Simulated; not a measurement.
`O[SiH2]O[SiH](F)F` + `CN[SiH2]F` → `CN([SiH2]O)[SiH2]F` + `O[SiH](F)F`  (ligand exchange at the Si–O bond)

Isolated molecules relaxed with PBE0-D4/def2-TZVP; ΔE leaves out vibrations. CCSD(T)/CBS adds triple-zeta CCSD(T) − MP2 to the extrapolated MP2 energy (def2 sets, frozen cores). DFT in def2-TZVPP. B3LYP here is the variant with VWN-RPA as its local correlation; programs differ in this. One conformer a species, not always the lowest.

(1) Is it downhill or uphill in electronic energy at CCSD(T)/CBS, and by how much? (Estimate.)

(2) What do these levels give: PBE-D4, PBE0-D4, ωB97X-V, ωB97M-V, B2PLYP, PBE0, B3LYP, HF/def2-TZVPP, MP2/def2-TZVPP, CCSD/def2-TZVPP, SCS-MP2/def2-QZVPP, MP2/CBS(def2)? (An estimate is asked.)

Largest T1 diagnostic among the species: 0.012.

Answers

(1) The program gave: Uphill: ΔE = +0.57 eV.

(2) Computed: PBE-D4 0.50, PBE0-D4 0.54, ωB97X-V 0.58, ωB97M-V 0.56, B2PLYP 0.63, PBE0 0.58, B3LYP 0.68, HF/def2-TZVPP 0.82, MP2/def2-TZVPP 0.53, CCSD/def2-TZVPP 0.60, SCS-MP2/def2-QZVPP 0.60, MP2/CBS(def2) 0.55 eV.

In def2-TZVPP, CCSD(T) changes the Hartree–Fock value by −0.26 eV (the triples alone add −0.04 eV) and MP2 changes it by −0.28 eV. From PBE to PBE0 (25 % exact exchange), in def2-TZVPP and without D4, ΔE moves by +0.04 eV.

Wall-clock times of runs on species here: PBE0-D4/def2-TZVP vibrational analysis (3 runs), 49 s to 3.2 min each. They ran on 2 threads of AMD EPYC 7R13 (where recorded), plus one NVIDIA H100 GPU for one of the runs. Some shared hosts and GPUs; development build.
